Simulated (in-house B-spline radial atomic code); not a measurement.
A calculation on Pu54+: its settings, and results tabulated from the run. Computed with an all-electron radial atomic-structure program (B-spline basis): scalar-relativistic (X2C) LC-wPBE, spin-polarised, spherical fractional occupations, Fermi nucleus of rms radius 5.8948 fm.

Command:
```bash
python run_scf.py task.json out
```
Settings (nuclear radius in fm, mass in u):
```
Z                94
configuration    [Kr] 4d4
hamiltonian      x2c
method           lc_wpbe
spin_polarised   True
nucleus          fermi
rms_radius       5.8948
atomic_mass      244.0642
speed_of_light   137.035999084
```

Output (hartree, bohr):
```
 radial grid: 56 intervals, B-splines of order 8, outer radius 1.9013 bohr

 iter        energy (Eh)    residual
    1      -27221.056216    1.40e+01
    2      -27383.520719    2.16e+00
    3      -27388.064276    8.85e-01
    4      -27388.839238    3.63e-01
    5      -27388.990684    6.49e-02
    6      -27388.995975    4.57e-04
    7      -27388.995975    6.59e-06
    8      -27388.995975    1.25e-07

 total energy                    -27388.99597
 kinetic                           34448.1756
 electron-nucleus                 -66778.5195
 Hartree                            5328.9676
 exact exchange                       -8.8312
 exchange-correlation               -378.7884

 orbital      occ     eigenvalue          <r>       <r^2>       <1/r>       r_max
 1s up      1.000     -4576.3928     0.012268 0.000218506      148.31    0.006724
 1s down    1.000     -4576.3913    0.0122679 0.000218504      148.31    0.006724
 2s up      1.000      -948.8458    0.0544085  0.00358258     35.6306     0.04649
 2s down    1.000      -948.6063    0.0544025  0.00358192     35.6373     0.04648
 2p up      3.000      -807.4802    0.0510769  0.00321625     25.5233     0.03924
 2p down    3.000      -807.2778     0.051069  0.00321536     25.5276     0.03923
 3s up      1.000      -317.3921     0.140986   0.0228901     12.6805      0.1319
 3s down    1.000      -317.2876     0.140948   0.0228738     12.6807      0.1319
 3p up      3.000      -277.8654     0.144494   0.0243135     10.0313      0.1341
 3p down    3.000      -277.7467     0.144428   0.0242862     10.0331      0.1341
 3d up      5.000      -242.9517     0.132136   0.0203273     9.02914      0.1098
 3d down    5.000      -242.7540     0.132122    0.020317     9.02805      0.1099
 4s up      1.000      -146.9473     0.285362   0.0918828     5.84821      0.2816
 4s down    1.000      -146.3468     0.285439   0.0919495     5.84708      0.2815
 4p up      3.000      -132.4803     0.298847    0.101363     4.90862      0.2954
 4p down    3.000      -131.8889     0.299082    0.101533     4.90366      0.2954
 4d up      4.000      -118.5934     0.298123    0.101783     4.47493      0.2913
```

Cost of the run: 0.54 s on 1 thread of Intel(R) Xeon(R) Platinum 8488C, with other jobs on the host.

Caution: exact exchange at fractional occupations of open shells leaves self-interaction of up to several eV.

One-electron X2C: radii and densities carry no picture-change correction, so inner-shell <1/r> comes out high (for 1s by about 2 % at Z = 33, 5 % at 54, 10 % at 75, 30 % at 118) and <r> low.
